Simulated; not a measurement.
Total energies of Cu(C2H4)Br (C₂H₄BrCu) from the program at PBE-D4/def2-TZVP, gas phase (1 Eh = 27.2114 eV = 2625.5 kJ/mol). The reference geometry is relaxed at PBE0-D4/def2-SVP.

```xyz
8

Cu   -0.685   -0.721    0.712
C     0.894   -0.053   -0.421
C    -0.093    0.896   -0.411
H     1.738   -0.004    0.276
H     0.979   -0.778   -1.238
H    -0.829    0.960   -1.219
H    -0.071    1.733    0.295
Br   -1.933   -2.032    2.006
```

```json
{"state": "charge 0 singlet", "geometry": "reference", "energy (Eh)": "-4292.65783"}
{"state": "charge 1 doublet", "geometry": "reference", "energy (Eh)": "-4292.32566"}
{"state": "free Cu atom (doublet)", "geometry": "–", "energy (Eh)": "-1640.24447"}
{"state": "free C atom (triplet)", "geometry": "–", "energy (Eh)": "-37.79597"}
{"state": "free H atom (doublet)", "geometry": "–", "energy (Eh)": "-0.49962"}
{"state": "free Br atom (doublet)", "geometry": "–", "energy (Eh)": "-2573.72072"}
```

(1) Work out the vertical ionisation energy to the doublet.

(2) What is the binding energy per atom against free atoms?

(1) E(charge 1 doublet) − E(charge 0 singlet) = -4292.32566 − (-4292.65783) = 0.33217 Eh = 9.04 eV. For comparison, −ε of the highest occupied level is 5.77 eV at this level, 3.27 eV less.

(2) Atoms: 1 × (-1640.24447) + 2 × (-37.79597) + 4 × (-0.49962) + 1 × (-2573.72072) = -4291.55561 Eh. Binding: -4291.55561 − (-4292.65783) = 1.10222 Eh = 29.99 eV, or 3.75 eV for each of 8 atoms (no zero-point energy, no counterpoise term).

Timing: of two timed runs behind this (PBE-D4/def2-TZVP single point; inputs of 8 atoms), the shorter took 2.3 s of wall time and the longer 4.8 s, on 4 threads of Arm Neoverse V1. Launch command: `dft run in.yaml --threads 4 --pin off --events-out ev --progress --plain --max-ram 3916MiB`. The hosts were shared, so the times are rough. The program was a development build.
